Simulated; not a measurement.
Reactions of `C[Si](O)(O)Br`.

Computed with an electronic-structure code on PBE0-D4/def2-TZVP structures; ΔE is electronic, products minus reactants. CBS: MP2 limit from def2 TZ/QZ plus the TZ coupled-cluster correction, frozen cores. This one scheme is used for every species. Functionals use def2-TZVPP. For Br outer-core shells are correlated without core-valence functions, which leaves a few kJ/mol of doubt a bond. Scalar relativity is left out up to krypton. One conformer a species, not always the lowest.

| reaction | CCSD(T)/CBS(def2) (kcal/mol) |
| --- | --- |
| `C[Si](O)(O)Br` → `CBr` + `O[Si]O` | 74.6 |
| `C[Si](O)(O)Br` + CH₃OH → `CO[Si](C)(O)Br` + H₂O | -1.5 |
| `C[Si](O)(O)Br` + SiH₄ → `O[Si](O)([SiH3])Br` + CH₄ | 3.1 |
| `C[Si](O)(O)Br` + H₂ → `C[SiH](O)Br` + H₂O | 23.1 |
| `C[Si](O)(O)Br` + HCl → `C[Si](O)(Cl)Br` + H₂O | ? |
| `C[Si](O)(O)Br` + `C=CN[SiH2]Cl` → `C=CN(C)[SiH2]Cl` + `O[SiH](O)Br` | 18.5 |
| `C[Si](O)(O)Br` + `O[SiH3]` → `C[Si](O)(Br)O[SiH3]` + H₂O | -5.8 |
| `C[Si](O)(O)Br` + H₂ → `O[SiH](O)Br` + CH₄ | ? |
| `C[Si](O)(O)Br` + H–F → `C[Si](O)(O)F` + HBr | -12.2 |
| `C[Si](O)(O)Br` + H₂ → `C[SiH](O)O` + HBr | ? |

(1) Fill in the missing values. (An estimate is asked.)

Largest T1 diagnostic: 0.015, for `O[Si]O`.

Results:

(1) The program gave: `C[Si](O)(O)Br` + HCl → `C[Si](O)(Cl)Br` + H₂O: +1.4 kcal/mol; `C[Si](O)(O)Br` + H₂ → `O[SiH](O)Br` + CH₄: -2.7 kcal/mol; `C[Si](O)(O)Br` + H₂ → `C[SiH](O)O` + HBr: +22.7 kcal/mol.

Wall times of runs on species here (2 to 14 atoms): PBE0-D4/def2-TZVPP single point (22 runs), 0.05 to 14 s each on 2 to 4 threads, plus one NVIDIA H100 GPU for 2 of the runs; PBE0-D4/def2-TZVP vibrational analysis (20 runs), 0.15 s to 5.1 min each on 2 to 4 threads, plus one NVIDIA H100 GPU for 3 of the runs. They ran on various AMD EPYC, Arm Neoverse and Intel Xeon processors (where recorded). Some hosts and some GPUs were shared, and the program was a development build.
